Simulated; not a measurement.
The numbers below are computed, except where a source is named.
Rn4+, configuration [Hg] 6p2.

Level of theory: Dirac Kohn-Sham, BLYP, spin-unpolarised, spherical densities, finite nucleus; open shells fill j = l - 1/2 first; Fermi nuclear charge, rms radius 5.6915 fm (a radial shooting solver on a logarithmic mesh with Libxc functionals).

Energy parts (Ry):
part                        energy
total                  -47219.3084
kinetic                 55938.9216
electron-nucleus      -120036.6587
Hartree                 17726.6047
exchange-correlation     -848.1759

Orbitals (lengths in bohr, moments of r in powers of bohr; r(max) is where P^2 peaks; r(90%) holds 90 % of the orbital's charge):
| orbital | occ. | eigenvalue (Ry) | r(90%) | r(max) | <r^2> | small-component weight |
|---|---|---|---|---|---|---|
| 1s1/2 | 2 | -7232.766 | 0.0277 | 0.009126 | 0.0003154 | 1.09e-01 |
| 2s1/2 | 2 | -1318.475 | 0.0985 | 0.05366 | 0.004698 | 2.53e-02 |
| 2p1/2 | 2 | -1269.440 | 0.0857 | 0.03889 | 0.003277 | 2.55e-02 |
| 2p3/2 | 4 | -1067.231 | 0.0982 | 0.04707 | 0.004451 | 2.21e-02 |
| 3s1/2 | 2 | -325.6508 | 0.240 | 0.1511 | 0.03039 | 8.60e-03 |
| 3p1/2 | 2 | -303.2296 | 0.231 | 0.1403 | 0.02747 | 8.56e-03 |
| 3p3/2 | 4 | -257.4980 | 0.255 | 0.1568 | 0.03371 | 7.57e-03 |
| 3d3/2 | 4 | -220.8124 | 0.229 | 0.1212 | 0.02553 | 7.46e-03 |
| 3d5/2 | 6 | -211.2360 | 0.236 | 0.1257 | 0.02721 | 7.20e-03 |
| 4s1/2 | 2 | -79.97346 | 0.511 | 0.3380 | 0.1436 | 3.03e-03 |
| 4p1/2 | 2 | -70.06006 | 0.517 | 0.3347 | 0.1446 | 2.93e-03 |
| 4p3/2 | 4 | -58.56186 | 0.567 | 0.3674 | 0.1742 | 2.55e-03 |
| 4d3/2 | 4 | -42.44797 | 0.583 | 0.3569 | 0.1777 | 2.34e-03 |
| 4d5/2 | 6 | -40.30557 | 0.599 | 0.3666 | 0.1875 | 2.25e-03 |
| 4f5/2 | 6 | -19.26890 | 0.635 | 0.3185 | 0.1936 | 1.90e-03 |
| 4f7/2 | 8 | -18.75107 | 0.643 | 0.3229 | 0.1991 | 1.86e-03 |
| 5s1/2 | 2 | -17.85015 | 1.09 | 0.7205 | 0.6620 | 8.85e-04 |
| 5p1/2 | 2 | -14.24884 | 1.16 | 0.7485 | 0.7388 | 7.96e-04 |
| 5p3/2 | 4 | -11.83545 | 1.28 | 0.8222 | 0.8989 | 6.72e-04 |
| 5d3/2 | 4 | -6.65197 | 1.55 | 0.9193 | 1.257 | 4.88e-04 |
| 5d5/2 | 6 | -6.32202 | 1.60 | 0.9460 | 1.337 | 4.61e-04 |
| 6s1/2 | 2 | -4.47534 | 2.49 | 1.608 | 3.425 | 1.96e-04 |
| 6p1/2 | 2 | -3.51816 | 2.81 | 1.780 | 4.322 | 1.56e-04 |
| 6p3/2 | 0 | -3.13675 | 3.08 | 1.966 | 5.217 | 1.31e-04 |

The highest occupied level is 6p1/2 at -47.867 eV. For comparison, the ionisation energy in NIST's Atomic Spectra Database is 53 eV (theoretical). In exact Kohn-Sham theory the highest level is minus the ionisation energy, but local and semilocal functionals leave it too shallow, through self-interaction and a potential that decays too fast; potentials with the right tail come closer. Summed over all electrons, <r^2> = 41.35 bohr^2, which gives a Langevin (diamagnetic) susceptibility term of -32.8 x 10^-6 cm^3/mol. The density falls to 0.001 e/bohr^3 at r = 3.46 bohr. The electron density at the nucleus is 3.762e+06 e/bohr^3.

Beside tabulated values, note that spin-unpolarised runs miss the spin-polarisation part of the exchange energy of open shells.

Timing: the run behind this took 0.19 s of wall time on one thread (processor not recorded).
